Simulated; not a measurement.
Isolated molecules relaxed with PBE0-D4/def2-TZVP; ΔE leaves out vibrations. CBS: MP2 limit from def2 TZ/QZ plus the TZ coupled-cluster correction, frozen cores. Scalar relativity is left out up to krypton. Each species was taken in one conformer, which may not be the lowest.

Consider the formal exchange of groups at a Zn–O bond: `[OH][Zn][O][SiH3]` + `COC=O` → `C[O][Zn][OH]` + `O=CO[SiH3]`.

```json
{"species": "`[OH][Zn][O][SiH3]`", "MP2/CBS(def2) energy (Eh)": "-2220.28388"}
{"species": "`COC=O`", "MP2/CBS(def2) energy (Eh)": "-228.79758"}
{"species": "`C[O][Zn][OH]`", "MP2/CBS(def2) energy (Eh)": "-1969.20125"}
{"species": "`O=CO[SiH3]`", "MP2/CBS(def2) energy (Eh)": "-479.85893"}
```

Problem. Work out ΔE.

Solution. ΔE = (-1969.20125) + (-479.85893) − (-2220.28388) − (-228.79758) = 0.02128 Eh = +55.9 kJ/mol. CCSD(T)/CBS gives +54.7 kJ/mol.

Largest T1 diagnostic among the species: 0.017.

From r2SCAN to r2SCAN0 (25 % exact exchange), in def2-TZVPP and without D4, ΔE moves by +3.2 kJ/mol. Leaving LDA and LC-ωPBE aside and taking each functional with its dispersion term where it has one, the values, not all of them listed here, spread over 11.7 kJ/mol, from revPBE-D4 to BHLYP-D4.

Wall-clock times of runs on species here (8 atoms): revPBE-D4/def2-TZVPP single point (4 runs), 1.3 to 1.6 s each; PBE0-D4/def2-TZVP vibrational analysis (4 runs), 68 to 81 s each. They ran on 2 to 4 threads of Arm Neoverse V1 or Arm Neoverse V2 (where recorded). Some hosts were shared, so the times are rough. The program was a development build.
